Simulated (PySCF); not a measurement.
**Polarisability and C₆ of Po⁺ (polonium, charge +1)**

[Xe] 4f14 5d10 6s2 6p3, high-spin 4S determinant. Computed with PySCF 2.14 in aug-cc-pVQZ-PP with one added diffuse shell each of s, p, d, f, g type with ECP60MDF (8s8p6d4f3g, 117 functions), with a scalar-relativistic core potential. Coupled (time-dependent) response in atomic units; α is the mean over directions.

```tsv
method	mean α (bohr³)	C₆ (like pair)	S(−4)
UHF	25.17	242.3	124.8
PBE	26.03	250.0	145.4
```

S(−4) is the Cauchy moment in α(ω) = α(0) + S(−4) ω² + …

α(iu) at PBE:

```tsv
u (hartree)	α(iu) (bohr³)
0	26.03
0.0500	25.68
0.100	24.68
0.200	21.50
0.300	17.95
0.500	12.31
0.750	8.155
1.00	5.857
1.50	3.565
2.00	2.460
3.00	1.401
5.00	0.6262
```

For an ion, C₆ is the dispersion term alone; charge-induced terms of lower order in 1/R come first.

Energies and moments cover only the electrons outside the core potential. Spin-orbit coupling, which splits the p, d and f shells strongly at this Z, is absent. Spin-orbit coupling is strong in this species (close to jj coupling), so the high-spin LS determinant is a model state, not a physical level.
